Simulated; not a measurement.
Species: the americium ion Am76+. Configuration: [Ar] 3d1 (the NIST ground configuration).

All-electron calculation, scalar-relativistic Kohn-Sham, PBEsol, spin-polarised, spherical densities, finite nucleus; open shells are filled with parallel spins first (spin-orbit coupling, left out, can overturn this in heavy ions); Fermi nuclear charge, rms radius 5.9048 fm. Program: a radial shooting solver on a logarithmic mesh with Libxc functionals.

Energy parts (hartree):
part                       energy
total                 -23300.9142
kinetic                28903.2510
electron-nucleus      -54144.4392
Hartree                 2188.8926
exchange-correlation    -248.6186

Orbitals (lengths in bohr, moments of r in powers of bohr; r(90%) holds 90 % of the orbital's charge):
1s up: occ. 1; eigenvalue (hartree) -4849.480; r(90%) 0.0242
1s down: occ. 1; eigenvalue (hartree) -4849.475; r(90%) 0.0242
2s up: occ. 1; eigenvalue (hartree) -1108.836; r(90%) 0.0848
2s down: occ. 1; eigenvalue (hartree) -1108.560; r(90%) 0.0848
2p up: occ. 3; eigenvalue (hartree) -954.0875; r(90%) 0.0831
2p down: occ. 3; eigenvalue (hartree) -953.8467; r(90%) 0.0831
3s up: occ. 1; eigenvalue (hartree) -432.1297; r(90%) 0.196
3s down: occ. 1; eigenvalue (hartree) -431.7719; r(90%) 0.196
3p up: occ. 3; eigenvalue (hartree) -388.0011; r(90%) 0.203
3p down: occ. 3; eigenvalue (hartree) -387.6550; r(90%) 0.203
3d up: occ. 1; eigenvalue (hartree) -357.7288; r(90%) 0.186
3d down: occ. 0; eigenvalue (hartree) -357.2860; r(90%) 0.186
4s up: occ. 0; eigenvalue (hartree) -225.2729; r(90%) 0.359
4s down: occ. 0; eigenvalue (hartree) -225.1407; r(90%) 0.359
4p up: occ. 0; eigenvalue (hartree) -207.7709; r(90%) 0.374
4p down: occ. 0; eigenvalue (hartree) -207.6447; r(90%) 0.375

The highest occupied level is 3d up at -9734.3 eV. The density falls to 0.001 e/bohr^3 at r = 0.45 bohr. Spin moment in Bohr magnetons: 1. For comparison, the ionisation energy in NIST's Atomic Spectra Database is 9960 eV (theoretical). In exact Kohn-Sham theory the highest level is minus the ionisation energy; the functional's error, spin-orbit coupling or QED terms that a run lacks, the filling of open shells and the uncertainty of a tabulated value can all part the two. The electron density at the nucleus is 8.694e+06 e/bohr^3 (large components only). Summed over all electrons, <r^2> = 0.2139 bohr^2, which gives a Langevin (diamagnetic) susceptibility term of -0.169 x 10^-6 cm^3/mol. The spin density at the nucleus is -95.1 e/bohr^3 (1s -16.3, 2s -283.0, 3s 204.3).

Run time: the calculation behind this took 0.13 s on one thread (processor not recorded).
